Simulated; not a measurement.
Species: the astatine ion At+. Configuration: [Hg] 6p4. Calculated with a radial shooting solver on a logarithmic mesh with Libxc functionals: scalar-relativistic Kohn-Sham, LDA (Slater exchange, Perdew-Wang correlation), spin-polarised, spherical densities, point nucleus; open shells are filled with parallel spins first (spin-orbit coupling, left out, can overturn this in heavy ions); hard spherical wall at 10 bohr.

Local quantities along the radius. ELF = 1/(1 + alpha^2) is the electron localisation function; alpha = (tau - tau_W)/tau_unif compares the Pauli kinetic energy density with that of the uniform gas (summed over spins). tau is taken from the large components.

r (bohr)     ELF    alpha
0.0005912  1.000  0.01916
0.0008076  1.000  0.02054
0.001095   0.999  0.02257
0.001495   0.999  0.02576
0.002043   0.999  0.03081
0.002769   0.998  0.03889
0.003782   0.997  0.05335
0.005126   0.994  0.07993
0.007003   0.982   0.1369
0.009567   0.932   0.2705
0.01297    0.746   0.5840
0.01771    0.421    1.173
0.0242     0.350    1.362
0.0328     0.577   0.8571
0.04481    0.742   0.5900
0.06121    0.593   0.8277
0.08296    0.350    1.363
0.1133     0.579   0.8536
0.1536     0.694   0.6639
0.2098     0.327    1.433
0.2867     0.528   0.9457
0.3885     0.710   0.6386
0.5308     0.399    1.228
0.7251     0.455    1.095
0.9827     0.657   0.7217
1.343      0.427    1.159
1.834      0.444    1.119
2.486      0.673   0.6964
3.396      0.560   0.8856
4.602      0.155    2.331
6.288      0.006    12.86
8.59       0.000    193.2

On this mesh the ELF has minima near r = 0.021, 0.083, 0.24, 0.62, 1.6 bohr, which separate the shells, and maxima near 0.045 (0.74), 0.13 (0.69), 0.39 (0.71), 0.98 (0.66), 2.5 (0.67).

Run time: the calculation behind this needed 0.42 s (wall time) on one thread (processor not recorded).
